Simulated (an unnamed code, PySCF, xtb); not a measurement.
Pair of molecules: CH2O (SMILES C=O) (first 4 atoms) with GeH4 (SMILES [GeH4]); geometry from B3LYP-D3(BJ)/def2-TZVP.
(charge 0, multiplicity 1):
```xyz
9

C      0.392    -0.276    -0.191
O      0.827     0.520     0.594
H     -0.252    -1.118     0.128
H      0.612    -0.209    -1.273
Ge    -0.148    -0.206     3.619
H     -0.714    -1.181     2.573
H     -0.634     1.217     3.326
H      1.384    -0.267     3.616
H     -0.665    -0.641     5.004
```

Interaction energies are E(AB) − E(A) − E(B) at the monomers' geometry in the complex; basis-set methods are counterpoise corrected. Rows marked so take none.

Correlated levels freeze the cores. Filled d and f shells under p-block atoms count as core. Rows in 6-31G* carry no dispersion term and start afresh at each structure (6-31G* with six Cartesian d functions); the Pople sets are all-electron and without relativity.

The values were computed with the unnamed code with Gaussian orbitals; PySCF for 6-31G* rows, the dispersion terms; xtb for the GFN methods.

```tsv
level	interaction energy (kcal/mol)
GFN-FF	-0.68
HF/6-31G* (no counterpoise)	-0.88
BLYP/def2-TZVPPD	0.34
B97M-V/def2-TZVPPD	-2.05
PBE0-D3(BJ)/def2-TZVPPD	-1.87
B2PLYP-D4/def2-TZVPPD	-1.65
MP2/aug-cc-pVDZ	-1.59
MP2/aug-cc-pVQZ	-1.93
CCSD/aug-cc-pVDZ	?
```

Q: What belongs in the gaps?

A: 
- CCSD/aug-cc-pVDZ, interaction energy (kcal/mol): -1.35
